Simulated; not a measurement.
System: BNH$_{2}$ (charge 0, triplet). 
Geometry from a B3LYP-D3(BJ)/def2-TZVP optimisation:
```
N
H 1 1.0139
B 1 1.3790 2 138.96
H 3 1.2126 1 113.47 2 -12.85
```
Charge 0, spin multiplicity 3.

Parts of the frozen-core correlation energy in cc-pVDZ (hartree). Frozen orbitals: 2; correlated occupied orbitals by spin: 6 and 4; virtual: 30 and 32.

```
term                           value
-------------------------  ---------
reference (HF)             -80.19452
MP2 opposite-spin           -0.15093
MP2 same-spin               -0.04558
CCSD correlation            -0.22589
(T)                         -0.00650
CCSDT minus CCSD(T)         -0.00136
CCSDT(Q) minus CCSD(T)      -0.00185
T1 diagnostic                  0.027
largest doubles amplitude      0.059
<S^2> of the reference         2.008
```
